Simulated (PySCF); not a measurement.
**Two-component Hartree-Fock for Es⁸²⁺ (einsteinium, charge +82)**

Start: [Ne] 3s2 3p5; 3p1/2 filled at m_j = -1/2, +1/2; 3p3/2 filled at m_j = -1/2, +1/2, +3/2. Calculated with PySCF 2.14 in an uncontracted even-tempered set (17 s from 35 bohr⁻², ratio 2.4; 15 p from 45 bohr⁻², ratio 2.4; 4 d from 160 bohr⁻², ratio 2.6; 4 f from 230 bohr⁻², ratio 2.6): generalised Hartree-Fock with the X2C-1e Hamiltonian and a Gaussian nucleus; one run each with spin-orbit coupling (SO) switched off, then screened by Boettger's factors.

```tsv
spinor shell	electrons	ε, spin-free (eV)	ε, screened SO (eV)	weight of nominal j (screened SO)	rms radius, screened SO (bohr)
1s1/2	2	-147114.2	-146983.9	1.000	0.0136
2s1/2	2	-34503.4	-34460.8	1.000	0.0547
2p1/2	2	-29393.2	-33617.2	1.000	0.0454
2p3/2	4	-29393.2	-27975.2	1.000	0.0555
3s1/2	2	-13616.0	-13602.4	1.000	0.134
3p1/2	2	-12151.3	-13272.3	1.000	0.126
3p3/2	3	-12151.3	-11759.4	1.000	0.143
```

```
   quantity     spin-free   screened SO
E (hartree)  -24873.93463  -25024.48434
        M_J           3/2           3/2
       ⟨J²⟩         3.750         3.750
       ⟨L²⟩         2.000         2.184
       ⟨S²⟩         0.750         0.934
```

Each row is a mean over spinors that exchange with the open shell spreads, by up to 40.516 eV (3s1/2).

Breit and QED terms are absent; they matter most for the inner s and p1/2 levels.

Densities and radii are taken from the X2C orbitals without a picture-change correction, which distorts them close to the nucleus.

Without spin-orbit coupling the j labels of p, d and f shells carry no meaning; the spin-free column gives the mean over the occupied spinors of each nl shell.

Timing: of two timed runs behind this, the shorter took 4.6 s of wall time and the longer 5.2 s, on one thread of Arm Neoverse V1. The hosts were shared with other jobs, which can slow a run. Work shared with other runs, such as the integrals, isn't counted.
